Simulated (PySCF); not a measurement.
PySCF input:

```python
from pyscf import gto, scf, dft

mol = gto.M(
    atom='''
    C     1.96845865   -0.10294907    0.01151639
    C     0.54514900   -0.46544654   -0.29445849
    O     0.21370753   -1.41894321   -0.95774381
    C    -0.54514900    0.46544654    0.29445849
    O    -0.21370753    1.41894321    0.95774381
    C    -1.96845865    0.10294907   -0.01151639
    H     2.18186872    0.90524642   -0.34909671
    H     2.63766789   -0.82349551   -0.45157470
    H     2.12208968   -0.07654720    1.09213855
    H    -2.12208968    0.07654720   -1.09213855
    H    -2.18186872   -0.90524642    0.34909671
    H    -2.63766789    0.82349551    0.45157470
    ''',
    basis='def2-tzvpd',
    charge=0,
    spin=0,
    verbose=4,
)

mf = dft.RKS(mol, xc='tpssh').density_fit(auxbasis='def2-universal-jkfit')
mf.grids.level = 3
mf.conv_tol = 1e-9
mf.max_cycle = 100
mf.max_memory = 1500
mf.kernel()
if not mf.converged:
    mf = mf.newton()
    mf.kernel(mf.make_rdm1())
mf.analyze()
```

Q: Which total energy does the run end on?

A: -306.60852 Eh (TPSSh/def2-TZVPD).
